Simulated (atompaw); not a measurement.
Tb: PAW (atompaw) pseudisation with PBEsol, scalar-relativistic reference atom.

Tb, PAW, made with atompaw 4.2.0.5 (PBEsol, scalar-relativistic). Core [Kr] 4d10 4f8, reference 5s2 5p6 5d1 6s2 6p0. Waves: 5s (bound); 6s (bound); 5p (bound); 6p (bound, empty); 5d (bound); 5d channel at 2.5 Ry. Local part: bessel scheme, radius 2.65 bohr. Core correction: smooth core density matched at 2.85 bohr. Augmentation charge: sinc compensation charge, radius 2.70 bohr; PAW radius 3.00 bohr; waves and projectors: bloechl.

Calculated quality:

```json
{"Cutoffs needed": "18 Ry and 25 Ry (the cutoffs (Ry, on a coarse ladder) from which the occupation-weighted sum of valence levels, in a spherical-Bessel basis at the reference potential, stays within 10 and 1 mRy of its value at 400 Ry)", "Ghost test": "no extra level below or beside the all-electron valence levels (s, p, d, f tested) (spherical-Bessel basis up to 400 Ry, 20 bohr box)", "Lowest eigenvalue of the overlap operator": "0.49 (s channel)", "Overlap eigenvalues printed by atompaw (projector basis)": "0.433, 0.694, 1.23, 2.82, 3.98, 9.04", "Share of each valence orbital outside the PAW sphere": "5s 0 %, 6s 74 %, 5p 2 %, 6p 93 %, 5d 36 %"}
```

Generation and tests took about 9.1 s on one core of a shared server CPU.
